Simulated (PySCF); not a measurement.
NMR data simulated for an unnamed compound:

¹H NMR (400 MHz, computed): δ 8.30 (m, 1H), 8.14 (m, 1H), 7.90 (m, 1H), 2.95 (m, 3H).

¹³C{¹H} NMR (computed): δ 182.2 (C), 148.5 (C), 144.0 (CH), 141.0 (CH), 135.3 (CH), 125.5 (C), 27.4 (CH3).

Theoretical values (PySCF 2.14): PBE0/pcSseg-1 with gauge-including orbitals, geometry: GFN2-xTB. Non-relativistic, one computed conformer, fast rotation and ring inversion assumed for equivalent nuclei, in vacuum.

Shifts are taken against calculated references (same method and geometry level): ¹H (σref 31.72) and ¹³C (σref 186.93) against TMS.

Problem. Which of these does the molecule contain: an S-methyl group, an aldehyde, a methoxy group, a nitrile?

Solution. 
- An S-methyl group: no.
- An aldehyde: no.
- A methoxy group: no.
- A nitrile: yes (δC 125.5).

The data belong to SMILES C1(C#N)=CC=CC(C)=P1, C₇H₆NP; they needn't prove each group on their own.

Carbon signals by region: 1 in the far downfield region (above 160 ppm), 5 in the sp2 and nitrile region (100–160 ppm), 1 below 50 ppm. Above 160 ppm: 182.2, substituted aromatic carbon.

Splittings by ³¹P in the carbon and heteronuclear signals aren't shown, as no couplings were computed. Shifts are as computed. Against solution values, carbons near 30 ppm lie about +3 ppm off and those near 130 ppm about +5 ppm. Of 1211 compounds with measured shifts, 218 miss one by over three times the rms of a fit or turn the order of signals round; such compounds aren't used in these exercises. No couplings were computed; multiplicities are counted from neighbouring protons, with m where these are inequivalent, close in shift, in a saturated or five-membered ring or joined by F or P, and br s for small geminal =CH2 splittings.

The PBE0/pcSseg-1 NMR shielding run behind this (15 atoms in its input) took 98 s (wall time) on one thread (processor not recorded).
